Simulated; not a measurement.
Input:

Input:
```yaml
crystal:
  periodic: [false, false, false]
  atoms:
    - {symbol: O, position_ang: [-1.26086241, -0.78307349, -0.05683635]}
    - {symbol: B, position_ang: [-0.17650904, -0.10962302, -0.00795656]}
    - {symbol: O, position_ang: [-0.11286221, 1.35319323, 0.00031994]}
    - {symbol: O, position_ang: [1.16142137, -0.70197318, 0.04694635]}
    - {symbol: H, position_ang: [0.74460991, 1.66252637, 0.30457658]}
    - {symbol: H, position_ang: [1.83636129, -0.05958372, -0.18823320]}
basis:
  gaussian:
    orbitals: def2-TZVPD
hamiltonian:
  xc: {name: wB97M-V}
total_charge: -1
output: {forces: true}
```

Q: Predict the final energy.

A: -251.93929 Eh (wB97M-V/def2-TZVPD). The basis has 175 functions.
